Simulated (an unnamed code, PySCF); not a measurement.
C₄H₁₁AlClN (SMILES CC(C)[NH][Al]([CH3])[Cl]), singlet, geometry from GFN2-xTB (such geometries of metal compounds can be far from the true shape). Base run: CASSCF(2,3)/STO-3G run with PySCF.

Input for PySCF:
```python
from pyscf import gto, scf, mcscf
import numpy

mol = gto.Mole()
mol.atom = '''
    Al    0.637008    0.404378    0.764232
    Cl   -0.156732   -0.922958    2.085524
    C     1.848599    1.841950    1.428255
    H     2.843063    1.772730    0.982035
    H     1.975326    1.801395    2.512975
    H     1.471603    2.836759    1.181246
    N     0.367353    0.413682   -1.003500
    C    -0.418980   -0.300712   -1.998292
    C    -1.029280   -1.540329   -1.359214
    C    -1.514903    0.599208   -2.577418
    H     0.847382    1.193638   -1.443699
    H     0.240876   -0.615729   -2.823453
    H    -1.581230   -2.121281   -2.093934
    H    -0.241429   -2.158212   -0.931799
    H    -1.703161   -1.238566   -0.559079
    H    -2.095688    0.060741   -3.322333
    H    -2.178461    0.926463   -1.779349
    H    -1.079028    1.478965   -3.047029
'''
mol.basis = 'sto-3g'
mol.charge = 0
mol.spin = 0
mol.verbose = 3
mol.build()

mf = scf.RHF(mol)
mf.kernel()
mc = mcscf.CASSCF(mf, 3, 2)
mc.fix_spin_(ss=0.0)
mc.kernel()
occ = numpy.linalg.eigvalsh(mc.fcisolver.make_rdm1(mc.ci, mc.ncas, mc.nelecas))[::-1]
ss = mc.fcisolver.spin_square(mc.ci, mc.ncas, mc.nelecas)[0]
print('natural occupations', occ.round(4), ' <S^2>', round(ss, 4))
```

Programs used: unnamed code, PySCF; a row that names a program was run with it.

The base run was repeated with changes; each row names its change, and settings that it needs were set with it.

```tsv
change	ΔE vs base (mEh)	natural occupations	<S^2> of the state	outcome
base	0.000	1.99 0.01 0.00	0.00	converged
active space = 8 electrons, 8 orbitals	-46.532	1.98 1.98 1.98 1.97 0.03 0.02 0.02 0.01	0.00	converged
conv_tol = 1e-5	0.440	1.99 0.01 0.00	0.00	converged
correction = SC-NEVPT2	-280.2	1.99 0.01 0.00	0.00	converged
active space = 8 electrons, 7 orbitals	-	-	-	not converged
code = unnamed; correction = SC-NEVPT2, all electrons	-280.8	-	-	converged
code = unnamed	-4.152	-	-	converged
active space = 4 electrons, 4 orbitals	-12.476	1.99 1.98 0.03 0.01	0.00	converged
state_average = 2 states	22.216	-	-	converged
start = MP2 natural orbitals	-4.182	1.98 0.02 0.00	0.00	converged
orbitals = fixed (CASCI); correction = SC-NEVPT2	-279.7	2.00 0.00 0.00	0.00	converged
```

Active orbitals are taken around the Fermi level unless the row says otherwise; CASSCF can end in different local minima, and two programs can end on different orbitals. State-averaged rows give the lowest state.
